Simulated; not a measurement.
The same group exchange along the group B, Al, Ga, In.

Isolated molecules relaxed with PBE0-D4/def2-TZVP; ΔE leaves out vibrations. CCSD(T)/CBS is the MP2 limit (def2-TZVPP, def2-QZVPP) plus CCSD(T) − MP2 in def2-TZVPP, frozen cores. This one scheme is used for every species. Functionals use def2-TZVPP. def2 core potentials past Kr. For Ga, In outer-core shells are correlated without core-valence functions, which leaves a few kJ/mol of doubt a bond. Scalar relativity is left out up to krypton. Each species was taken in one conformer, which may not be the lowest.

```tsv
reaction	revPBE-D4 (kJ/mol)	ωB97M-V (kJ/mol)	RPA@PBE/def2-TZVPP (kJ/mol)	B97M-V (kJ/mol)	CCSD(T)/CBS(def2) (kJ/mol)
`FB(F)O[SiH3]` + CH₄ → `CB(F)F` + `O[SiH3]`	115	122	122	125	122
`[F][Al]([F])[O][SiH3]` + CH₄ → `[CH3][Al]([F])[F]` + `O[SiH3]`	134	145	151	150	151
`[F][Ga]([F])[O][SiH3]` + CH₄ → `[CH3][Ga]([F])[F]` + `O[SiH3]`	45	50	61	58	52
`[F][In]([F])[O][SiH3]` + CH₄ → `[CH3][In]([F])[F]` + `O[SiH3]`	20	23	29	35	29
```

Largest T1 diagnostic: 0.017, for `[F][In]([F])[O][SiH3]`.

Wall-clock times of runs on species here (5 to 8 atoms): revPBE-D4/def2-TZVPP single point (10 runs), 0.25 to 4.3 s each; PBE0-D4/def2-TZVP vibrational analysis (10 runs), 1.7 s to 2.2 min each. They ran on 2 to 4 threads of Arm Neoverse V1 or Arm Neoverse V2 (where recorded). Some hosts were shared, and the program was a development build.
